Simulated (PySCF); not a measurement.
Intended: HCl$_{2}$Ga, singlet, at a GFN2-xTB geometry (such geometries of metal compounds can be far from the true shape), HF/6-31G, IEF-PCM(water) run with PySCF.

Input for PySCF:
```python
from pyscf import gto, scf, solvent

mol = gto.M(
    atom='''
Ga   -0.330807   -0.381777    0.118135
H    -1.321233   -1.524808    0.471828
Cl    1.577912   -0.347839    0.949555
Cl   -0.896957    1.133716   -1.192733
''',
    basis='6-31g',
    charge=0,
    spin=0,
    verbose=4,
)

mf = scf.RHF(mol)
mf = mf.PCM()
mf.with_solvent.method = 'IEF-PCM'
mf.with_solvent.eps = 'water'
mf.kernel()
```

The log (banner, timings and long lists left out):

```
[INPUT]  3 Cl     1.577912000000  -0.347839000000   0.949555000000 AA    2.981821528665  -0.657320445443   1.794398890211 Bohr   0.0
[INPUT]  4 Cl    -0.896957000000   1.133716000000  -1.192733000000 AA   -1.695003075512   2.142412743037  -2.253938709731 Bohr   0.0

nuclear repulsion = 326.675262855894
number of shells = 27
number of NR pGTOs = 186
number of NR cGTOs = 55
basis = 6-31g
ecp = {}

******** <class 'pyscf.solvent._attach_solvent.PCMRHF'> ********
method = PCMRHF
initial guess = minao
damping factor = 0
level_shift factor = 0
DIIS = <class 'pyscf.scf.diis.CDIIS'>
diis_start_cycle = 1
diis_space = 8
diis_damp = 0
SCF conv_tol = 1e-09
SCF conv_tol_grad = None
SCF max_cycles = 50
direct_scf = True
direct_scf_tol = 1e-13
******** <class 'pyscf.solvent.pcm.PCM'> (In testing) ********

WARN: PCM is an experimental feature. It is still in testing.
Features and APIs may be changed in the future.

lebedev_order = 29 (302 grids per sphere)
eps = water
frozen = False
Set gradient conv threshold to 3.16228e-05
Initial guess from minao.
Traceback (most recent call last):
  File "input.py", line 20, in <module>
  File "<string>", line 2, in kernel
  File "site-packages/pyscf/scf/hf.py", line 2099, in scf
  File "site-packages/pyscf/scf/hf.py", line 132, in kernel
  File "site-packages/pyscf/solvent/_attach_solvent.py", line 88, in get_veff
  File "site-packages/pyscf/solvent/ddcosmo.py", line 764, in kernel
  File "site-packages/pyscf/solvent/pcm.py", line 470, in _get_vind
  File "site-packages/pyscf/solvent/pcm.py", line 433, in build
TypeError: unsupported operand type(s) for -: 'str' and 'float'
```

Q: Why isn't this the intended calculation, and what should change?

A: Eps was given the solvent's name. The program stops before any SCF cycle: `TypeError: unsupported operand type(s) for -: 'str' and 'float'`. Mend: 78.3553.
```diff
 mf.with_solvent.method = 'IEF-PCM'
-mf.with_solvent.eps = 'water'
+mf.with_solvent.eps = 78.3553
 mf.kernel()
```
The mended run converges to -2842.54354 Eh.
